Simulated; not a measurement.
All-electron atom: Po55+ in [Ar] 3d10 4s1.

All-electron calculation, scalar-relativistic Kohn-Sham, PBE, spin-unpolarised, spherical densities, point nucleus. Program: a radial shooting solver on a logarithmic mesh with Libxc functionals.

Energy parts (eV):
| part | energy |
|---|---|
| total | -538326.75 |
| kinetic | 621069.94 |
| electron-nucleus | -1242037.62 |
| Hartree | 90294.52 |
| exchange-correlation | -7653.59 |

Orbitals (lengths in bohr, moments of r in powers of bohr; <r^-3> diverges for s and p1/2; r(max) is where P^2 peaks):
orbital	occ.	eigenvalue (eV)	r(max)	<r>	<r^-3>	<1/r>
1s	2	-96488.47	0.009469	0.01552	-	105.4
2s	2	-19970.70	0.05516	0.06521	-	24.82
2p	6	-17498.24	0.04615	0.05950	32760	21.59
3s	2	-7054.783	0.1542	0.1654	-	9.379
3p	6	-6344.238	0.1543	0.1667	8060	8.459
3d	10	-5676.029	0.1251	0.1502	970.2	7.923
4s	1	-3507.112	0.3228	0.3250	-	4.658
4p	0	-3235.857	0.3336	0.3349	2870	4.301
5s	0	-2099.586	0.5611	0.5381	-	2.798

The highest occupied level is 4s at -3507.1 eV. Summed over all electrons, <r^2> = 0.6731 bohr^2, which gives a Langevin (diamagnetic) susceptibility term of -0.533 x 10^-6 cm^3/mol. The density falls to 0.001 e/bohr^3 at r = 0.75 bohr. For comparison, the ionisation energy in NIST's Atomic Spectra Database is 3524 eV (semi-empirical). In exact Kohn-Sham theory the highest level is minus the ionisation energy; the functional's error, spin-orbit coupling or QED terms that a run lacks, the filling of open shells and the uncertainty of a tabulated value can all part the two.

Beside tabulated values, note that spin-unpolarised runs miss the spin-polarisation part of the exchange energy of open shells, and scalar-relativistic runs lack spin-orbit coupling.

The calculation behind this took 0.09 s (wall time) on one thread (processor not recorded).
